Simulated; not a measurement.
Values are calculated unless marked as measured or tabulated.
Th XV, configuration [Kr] 4d10 4f14 5s2 5p5 5d9 (not the ground configuration). Level of theory: scalar-relativistic Kohn-Sham, LDA (Slater exchange, Perdew-Wang correlation), spin-polarised, spherical densities, finite nucleus; open shells are filled with parallel spins first (spin-orbit coupling, left out, can overturn this in heavy ions); Fermi nuclear charge, rms radius 5.7848 fm (a radial shooting solver on a logarithmic mesh with Libxc functionals).

Normalised radial functions P(r) = r R(r), r in bohr:

```
   r/bohr * 5s down, o 5p down (the largest magnitude, 1.31, reaches the edge; | marks zero, & curves that meet)
 0.001247                             o  *
 0.001875                             o   *
  0.00282                             |o   *
 0.004207                             |o    *
 0.006326                             | o   *
 0.009513                             |  o *
  0.01419                             |*   o
  0.02134                         *   |      o
  0.03209                     *       |       o
  0.04788                      *      |    o
    0.072                         o   |  *
   0.1083                 o           |            *
   0.1615                         o   |  *
   0.2429            *                |             o
   0.3653                        *    |        o
   0.5449          o                  |                         *
   0.8195  o                          |                        *
    1.232                   o         |      *
    1.838                            o*
    2.765                             &
```

5s down: eigenvalue -503.97 eV, 4 radial nodes at r = 0.0160, 0.0657, 0.170, 0.387 bohr, <r> = 0.686 bohr, 90 % of the charge inside 0.967 bohr. 5p down: eigenvalue -408.42 eV, 3 radial nodes at r = 0.0614, 0.176, 0.418 bohr, <r> = 0.764 bohr, 90 % of the charge inside 1.08 bohr.

Cost: the calculation behind this took 0.34 s (wall time) on one thread (processor not recorded).
